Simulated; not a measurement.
Reactions of `C[SiH2]N`.

Computed with an electronic-structure code on PBE0-D4/def2-TZVP structures; ΔE is electronic, products minus reactants. CBS: MP2 limit from def2 TZ/QZ plus the TZ coupled-cluster correction, frozen cores. This one scheme is used for every species, atoms too. Functionals use def2-TZVPP. No spin–orbit coupling; open shells (•) take unrestricted orbitals. Spin–orbit coupling would lower the free atoms: a little for C, Si. For Ge outer-core shells are correlated without core-valence functions, so the limit isn't a true one: a few kJ/mol of doubt a bond, and 10 to 20 or more in all where bonds break to atoms. Scalar relativity is left out up to krypton. Each species was taken in one conformer, which may not be the lowest.

```tsv
reaction	HF/CBS(def2) (kJ/mol)	B2PLYP (kJ/mol)
`C[SiH2]N` + `N[SiH3]` → `C[SiH2]N[SiH3]` + NH₃	-10	-12
`C[SiH2]N` → C• + 7 H• + N• + Si•	2554	3412
`C[SiH2]N` + `BS` → `BS[SiH2]C` + NH₃	5	-4
`C[SiH2]N` + `[BH2][AlH][OH]` → `[BH2][AlH][O][SiH2]C` + NH₃	-80	-69
`C[SiH2]N` → H₂ + `C[Si]N`	193	173
`C[SiH2]N` + `F[C](F)F`• → `C[SiH]N`• + `FC(F)F`	-48	-68
`C[SiH2]N` + `[NH2][GeH3]` → `N[SiH2][GeH2][NH2]` + CH₄	2	-11
`C[SiH2]N` → CH₃NH₂ + `[SiH2]`	347	360
`C[SiH2]N` + `PS` → `C[SiH2]SP` + NH₃	0	-13
`C[SiH2]N` → `[CH3]`• + `N[SiH2]`•	281	373
```

**Question.** Give the CCSD(T)/CBS values in the same order. (Estimate.)

**Answer.** The calculation gave: -16, 3449, -10, -69, 175, -72, -13, 366, -20, 392 kJ/mol.

Largest T1 diagnostic: 0.015, for `N[SiH2]`•.

Wall times of runs on species here (2 to 13 atoms): PBE0-D4/def2-TZVPP single point (22 runs), 0.05 to 5.5 s each; PBE0-D4/def2-TZVP vibrational analysis (20 runs), 0.15 s to 2.4 min each. They ran on 2 to 4 threads of various AMD EPYC, Arm Neoverse and Intel Xeon processors (where recorded). Some hosts were shared with other jobs. The program was a development build.
